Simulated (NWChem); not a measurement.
```tsv
	SMILES	formula	geometry optimised at
A	[CH3][InH2]	CH5In	PBE0/def2-SVP
B	[CH3][GaH2]	CH5Ga	PBE0/def2-SVP
C	[OH][Pb][I]	PbHOI, singlet	PBE0/def2-SVP
D	C[TeH]	CH4Te	PBE0/def2-SVP
```

Q: Rank by lowest singlet excitation energy, lowest first, as NWChem gives it at CAM-B3LYP/def2-SVPD, TDA; def2 core potentials past Kr. Flexible species stand in one conformer each, which need not be the lowest.

A: C (3.41 eV), D (3.84 eV), A (4.70 eV), B (5.19 eV)
